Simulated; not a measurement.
All-electron atom: Rf in [Rn] 5f13.5 6d2.5 7s2 (fractional occupations, a model configuration).

All-electron calculation, scalar-relativistic Kohn-Sham, PBE, spin-polarised, spherical densities, finite nucleus; open shells are filled with parallel spins first (spin-orbit coupling, left out, can overturn this in heavy ions); Fermi nuclear charge, rms radius 5.95 fm (estimated from 0.836 A^(1/3) + 0.57 fm). Program: a radial shooting solver on a logarithmic mesh with Libxc functionals.

Energy parts (hartree):
total: -38460.6179
kinetic: 48102.4597
electron-nucleus: -99992.3443
Hartree: 14021.6868
exchange-correlation: -592.4202

Orbitals (lengths in bohr, moments of r in powers of bohr):
[
 {"orbital": "1s down", "occ.": "1", "eigenvalue (hartree)": "-5793.464", "<r>": "0.01124", "<1/r>": "156.3"},
 {"orbital": "1s up", "occ.": "1", "eigenvalue (hartree)": "-5793.464", "<r>": "0.01124", "<1/r>": "156.3"},
 {"orbital": "2s up", "occ.": "1", "eigenvalue (hartree)": "-1138.574", "<r>": "0.04712", "<1/r>": "36.92"},
 {"orbital": "2s down", "occ.": "1", "eigenvalue (hartree)": "-1138.572", "<r>": "0.04712", "<1/r>": "36.92"},
 {"orbital": "2p up", "occ.": "3", "eigenvalue (hartree)": "-897.2376", "<r>": "0.04576", "<1/r>": "28.35"},
 {"orbital": "2p down", "occ.": "3", "eigenvalue (hartree)": "-897.2364", "<r>": "0.04576", "<1/r>": "28.35"},
 {"orbital": "3s up", "occ.": "1", "eigenvalue (hartree)": "-298.4564", "<r>": "0.1222", "<1/r>": "13.40"},
 {"orbital": "3s down", "occ.": "1", "eigenvalue (hartree)": "-298.4529", "<r>": "0.1222", "<1/r>": "13.40"},
 {"orbital": "3p up", "occ.": "3", "eigenvalue (hartree)": "-233.2346", "<r>": "0.1295", "<1/r>": "11.05"},
 {"orbital": "3p down", "occ.": "3", "eigenvalue (hartree)": "-233.2308", "<r>": "0.1295", "<1/r>": "11.05"},
 {"orbital": "3d up", "occ.": "5", "eigenvalue (hartree)": "-187.1518", "<r>": "0.1187", "<1/r>": "10.07"},
 {"orbital": "3d down", "occ.": "5", "eigenvalue (hartree)": "-187.1483", "<r>": "0.1187", "<1/r>": "10.07"},
 {"orbital": "4s up", "occ.": "1", "eigenvalue (hartree)": "-81.41563", "<r>": "0.2615", "<1/r>": "5.874"},
 {"orbital": "4s down", "occ.": "1", "eigenvalue (hartree)": "-81.41264", "<r>": "0.2615", "<1/r>": "5.874"},
 {"orbital": "4p up", "occ.": "3", "eigenvalue (hartree)": "-60.22895", "<r>": "0.2875", "<1/r>": "4.964"},
 {"orbital": "4p down", "occ.": "3", "eigenvalue (hartree)": "-60.22644", "<r>": "0.2875", "<1/r>": "4.963"},
 {"orbital": "4d up", "occ.": "5", "eigenvalue (hartree)": "-42.66327", "<r>": "0.2969", "<1/r>": "4.467"},
 {"orbital": "4d down", "occ.": "5", "eigenvalue (hartree)": "-42.66034", "<r>": "0.2969", "<1/r>": "4.467"},
 {"orbital": "4f up", "occ.": "7", "eigenvalue (hartree)": "-25.36790", "<r>": "0.2850", "<1/r>": "4.123"},
 {"orbital": "4f down", "occ.": "7", "eigenvalue (hartree)": "-25.36389", "<r>": "0.2850", "<1/r>": "4.123"},
 {"orbital": "5s up", "occ.": "1", "eigenvalue (hartree)": "-19.36335", "<r>": "0.5252", "<1/r>": "2.744"},
 {"orbital": "5s down", "occ.": "1", "eigenvalue (hartree)": "-19.35188", "<r>": "0.5252", "<1/r>": "2.744"},
 {"orbital": "5p up", "occ.": "3", "eigenvalue (hartree)": "-12.48352", "<r>": "0.5995", "<1/r>": "2.303"},
 {"orbital": "5p down", "occ.": "3", "eigenvalue (hartree)": "-12.47026", "<r>": "0.5994", "<1/r>": "2.303"},
 {"orbital": "5d up", "occ.": "5", "eigenvalue (hartree)": "-6.34182", "<r>": "0.6872", "<1/r>": "1.945"},
 {"orbital": "5d down", "occ.": "5", "eigenvalue (hartree)": "-6.32748", "<r>": "0.6870", "<1/r>": "1.945"},
 {"orbital": "6s up", "occ.": "1", "eigenvalue (hartree)": "-2.91377", "<r>": "1.137", "<1/r>": "1.177"},
 {"orbital": "6s down", "occ.": "1", "eigenvalue (hartree)": "-2.88951", "<r>": "1.134", "<1/r>": "1.180"},
 {"orbital": "6p up", "occ.": "3", "eigenvalue (hartree)": "-1.29140", "<r>": "1.450", "<1/r>": "0.8941"},
 {"orbital": "6p down", "occ.": "3", "eigenvalue (hartree)": "-1.25387", "<r>": "1.442", "<1/r>": "0.8998"},
 {"orbital": "5f up", "occ.": "7", "eigenvalue (hartree)": "-0.73902", "<r>": "0.9323", "<1/r>": "1.417"},
 {"orbital": "5f down", "occ.": "6.5", "eigenvalue (hartree)": "-0.71906", "<r>": "0.9276", "<1/r>": "1.422"},
 {"orbital": "7s up", "occ.": "1", "eigenvalue (hartree)": "-0.23771", "<r>": "3.184", "<1/r>": "0.3940"},
 {"orbital": "7s down", "occ.": "1", "eigenvalue (hartree)": "-0.19435", "<r>": "3.295", "<1/r>": "0.3813"},
 {"orbital": "6d up", "occ.": "2.5", "eigenvalue (hartree)": "-0.11195", "<r>": "2.640", "<1/r>": "0.4957"},
 {"orbital": "6d down", "occ.": "0", "eigenvalue (hartree)": "-0.06527", "<r>": "2.800", "<1/r>": "0.4788"}
]

The highest occupied level is 6d up at -3.046 eV. Spin moment in Bohr magnetons: 3. Summed over all electrons, <r^2> = 87.93 bohr^2, which gives a Langevin (diamagnetic) susceptibility term of -69.6 x 10^-6 cm^3/mol. The density falls to 0.001 e/bohr^3 at r = 4.94 bohr. The spin density at the nucleus is -3.31 e/bohr^3 (1s 0.06, 2s -2.53, 3s -3.54, 4s 5.05, 5s -11.07, 6s -35.81, 7s 44.54). The electron density at the nucleus is 1.951e+07 e/bohr^3 (large components only).

Cost: the run behind this needed 0.49 s of wall time on one thread (processor not recorded).
